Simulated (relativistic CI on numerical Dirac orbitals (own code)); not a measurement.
## Electric-dipole lines of Fr69+

Computed by Dirac-Coulomb-Breit CI, orbitals from a KLI potential per configuration, a model potential for QED, unscaled Slater integrals (own radial code, finite nucleus).

Configurations in the expansion (outside the closed core [Ne]): 3s2 3p6, 3s2 3p5 3d, 3s 3p6 3d, 3s2 3p5 4s, 3s2 3p5 4p, 3s2 3p5 4d, 3s2 3p5 4f, 3s 3p6 4s, 3p6 3d 4p, 3s 3p6 4p, 3s 3p6 4d, 3s 3p6 4f, 3s2 3p5 5s, 3s2 3p5 5p, 3s2 3p5 5d, 3s2 3p5 5f, 3s2 3p5 5g, 3s 3p6 5s, 3s 3p6 5p, 3s2 3p5 6s, 3s 3p6 5d, 3p6 3d2, 3p5 3d3, 3p5 3d2 4s, 3p5 3d2 4p, 3p5 3d2 4d, 3p5 3d2 4f, 3p6 3d 4s, 3p5 3d 4s2, 3p5 3d 4s 4p, 3p5 3d 4s 4d, 3p5 3d 4s 4f, 3p6 4s2, 3p5 4s2 4p, 3p5 4s2 4d, 3p5 4s2 4f. Double excitations out of closed p, d and f shells are left out; levels of such configurations are missing from the list, as are those of other unlisted configurations, and high levels can miss mixing partners. These lack a partner that the ground configuration has and come out too high: 3s2 3p5 5s, 3s2 3p5 5p, 3s2 3p5 5d, 3s2 3p5 5f, 3s2 3p5 5g.

```
λ vac (nm)                  Lower                   Upper   A (s⁻¹)  log gf  S velocity/length
   0.23364   3s2 3p5 3d 3F°_4 [6]   3s2 3p5 5f 3G_5 [209]  1.46e+14    0.12               0.98
   0.30238       3s2 3p6 1S_0 [1]  3s2 3p5 4d 1P°_1 [127]  4.22e+14    0.24               0.97
   0.31679  3s2 3p5 3d 3F°_2 [10]   3s2 3p5 4f 3G_3 [177]  3.95e+14    0.62               0.99
   0.31690   3s2 3p5 3d 3P°_0 [2]   3s2 3p5 4f 3D_1 [146]  2.03e+14   -0.04               0.97
   0.31721    3s 3p6 3d 3D_1 [14]   3s 3p6 4f 3F°_2 [185]  3.57e+14    0.43               0.98
   0.31736   3s2 3p5 3d 3P°_1 [3]   3s2 3p5 4f 3D_2 [149]  2.40e+14    0.26               0.98
   0.31763   3s2 3p5 3d 3D°_2 [5]   3s2 3p5 4f 3F_3 [150]  3.13e+14    0.52               0.99
   0.31769   3s2 3p5 3d 3F°_3 [4]   3s2 3p5 4f 3G_4 [148]  3.91e+14    0.73               1.00
   0.31770    3s 3p6 3d 3D_2 [15]   3s 3p6 4f 3F°_3 [186]  3.89e+14    0.61               0.98
   0.31983  3s2 3p5 3d 3D°_1 [11]   3s2 3p5 4f 3F_2 [178]  3.45e+14    0.42               0.99
   0.32879  3s2 3p5 3d 3P°_2 [12]   3s2 3p5 4f 3D_3 [179]  3.90e+14    0.65               0.97
   0.32905    3s 3p6 3d 3D_3 [16]   3s 3p6 4f 3F°_4 [187]  4.07e+14    0.77               0.98
   0.32907  3s2 3p5 3d 3F°_3 [13]   3s2 3p5 4f 3G_4 [180]  4.04e+14    0.77               0.99
   0.32914   3s2 3p5 3d 3F°_4 [6]   3s2 3p5 4f 3G_5 [151]  4.03e+14    0.86               1.00
   0.32920   3s2 3p5 3d 1D°_2 [7]   3s2 3p5 4f 1F_3 [152]  3.39e+14    0.59               0.98
   0.32987   3s2 3p5 3d 3D°_3 [8]   3s2 3p5 4f 3F_4 [153]  3.62e+14    0.73               0.99
   0.32997    3s 3p6 3d 1D_2 [17]   3s 3p6 4f 1F°_3 [188]  3.89e+14    0.65               0.98
   0.33264   3s2 3p5 3d 1P°_1 [9]   3s2 3p5 4f 1D_2 [154]  3.23e+14    0.43               1.00
    1.1777   3s2 3p5 3d 3F°_3 [4]     3s 3p6 3d 3D_2 [15]  1.32e+13    0.14               0.96
    1.1779   3s2 3p5 3d 3F°_4 [6]     3s 3p6 3d 3D_3 [16]  1.21e+13    0.25               0.98
```

Terms are leading LS components. Brackets give the number of a level in order of energy, since labels repeat. The list gives strong lines, with weight on those to low levels, among the lowest 400 of 2067 levels, so that lines to higher ones, which can be the strongest, are missing. Levels whose partners in the same complex of configurations lie outside the list can be far off, and so can their lines. Rates are taken at the computed energies, electric ones in the length gauge. A velocity-to-length ratio far from 1 marks an uncertain rate.

At this charge energies of transitions that change n are usually good to better than 1 %, and those within a shell (Δn = 0) to a few per cent.

LS names give the leading component of a level, which can be under half, so a name can repeat, a term be missing and a line seem to break the LS rules.

The run behind this took 4.2 s (wall time) on one thread of Arm Neoverse V1. The host was shared with other jobs, which can slow a run.
